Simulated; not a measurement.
Results of a calculation; reference values are marked as such.
Species: the berkelium ion Bk+. Configuration: [Rn] 5f9 7s1.

Code: a radial shooting solver on a logarithmic mesh with Libxc functionals. Model: Dirac Kohn-Sham, PBE, spin-unpolarised, spherical densities, point nucleus; open shells are shared between the two j in proportion to 2j + 1.

Energy parts (Ry):
part                        energy
total                  -64457.7593
kinetic                 81749.8871
electron-nucleus      -168955.2260
Hartree                 23805.7506
exchange-correlation    -1058.1711

Orbitals (lengths in bohr, moments of r in powers of bohr; <r^-3> diverges for s and p1/2; r(90%) holds 90 % of the orbital's charge):
1s1/2: occ. 2; eigenvalue (Ry) -9703.025; r(90%) 0.0234; small-component weight 1.45e-01
2s1/2: occ. 2; eigenvalue (Ry) -1849.672; r(90%) 0.0826; small-component weight 3.45e-02
2p1/2: occ. 2; eigenvalue (Ry) -1785.687; r(90%) 0.0712; small-component weight 3.46e-02
2p3/2: occ. 4; eigenvalue (Ry) -1418.005; <r^-3> 42900; r(90%) 0.0857; small-component weight 2.86e-02
3s1/2: occ. 2; eigenvalue (Ry) -474.9823; r(90%) 0.201; small-component weight 1.19e-02
3p1/2: occ. 2; eigenvalue (Ry) -446.0630; r(90%) 0.193; small-component weight 1.19e-02
3p3/2: occ. 4; eigenvalue (Ry) -360.1518; <r^-3> 10890; r(90%) 0.220; small-component weight 1.01e-02
3d3/2: occ. 4; eigenvalue (Ry) -315.6770; <r^-3> 1949; r(90%) 0.196; small-component weight 9.99e-03
3d5/2: occ. 6; eigenvalue (Ry) -298.8229; <r^-3> 1452; r(90%) 0.203; small-component weight 9.56e-03
4s1/2: occ. 2; eigenvalue (Ry) -124.9890; r(90%) 0.420; small-component weight 4.42e-03
4p1/2: occ. 2; eigenvalue (Ry) -111.7886; r(90%) 0.422; small-component weight 4.31e-03
4p3/2: occ. 4; eigenvalue (Ry) -88.79597; <r^-3> 2960; r(90%) 0.474; small-component weight 3.62e-03
4d3/2: occ. 4; eigenvalue (Ry) -68.19857; <r^-3> 502.9; r(90%) 0.478; small-component weight 3.41e-03
4d5/2: occ. 6; eigenvalue (Ry) -64.05826; <r^-3> 363.8; r(90%) 0.494; small-component weight 3.25e-03
4f5/2: occ. 6; eigenvalue (Ry) -36.92972; <r^-3> 92.79; r(90%) 0.491; small-component weight 2.91e-03
4f7/2: occ. 8; eigenvalue (Ry) -35.80332; <r^-3> 86.21; r(90%) 0.499; small-component weight 2.84e-03
5s1/2: occ. 2; eigenvalue (Ry) -28.67614; r(90%) 0.848; small-component weight 1.49e-03
5p1/2: occ. 2; eigenvalue (Ry) -23.35952; r(90%) 0.884; small-component weight 1.39e-03
5p3/2: occ. 4; eigenvalue (Ry) -17.58008; <r^-3> 740.1; r(90%) 0.998; small-component weight 1.14e-03
5d3/2: occ. 4; eigenvalue (Ry) -9.86764; <r^-3> 106.4; r(90%) 1.13; small-component weight 9.31e-04
5d5/2: occ. 6; eigenvalue (Ry) -9.00897; <r^-3> 75.61; r(90%) 1.17; small-component weight 8.75e-04
6s1/2: occ. 2; eigenvalue (Ry) -4.46134; r(90%) 1.90; small-component weight 3.59e-04
6p1/2: occ. 2; eigenvalue (Ry) -2.91225; r(90%) 2.15; small-component weight 2.83e-04
6p3/2: occ. 4; eigenvalue (Ry) -2.02091; <r^-3> 105.8; r(90%) 2.56; small-component weight 2.01e-04
5f5/2: occ. 3.85714; eigenvalue (Ry) -0.79193; <r^-3> 9.380; r(90%) 1.98; small-component weight 4.29e-04
5f7/2: occ. 5.14286; eigenvalue (Ry) -0.68473; <r^-3> 8.355; r(90%) 2.08; small-component weight 4.04e-04
7s1/2: occ. 1; eigenvalue (Ry) -0.68049; r(90%) 5.27; small-component weight 4.48e-05

The highest occupied level is 7s1/2 at -9.259 eV. Summed over all electrons, <r^2> = 70.61 bohr^2, which gives a Langevin (diamagnetic) susceptibility term of -55.9 x 10^-6 cm^3/mol.

Time and hardware: the run behind this took 0.21 s of wall time on one thread (processor not recorded).
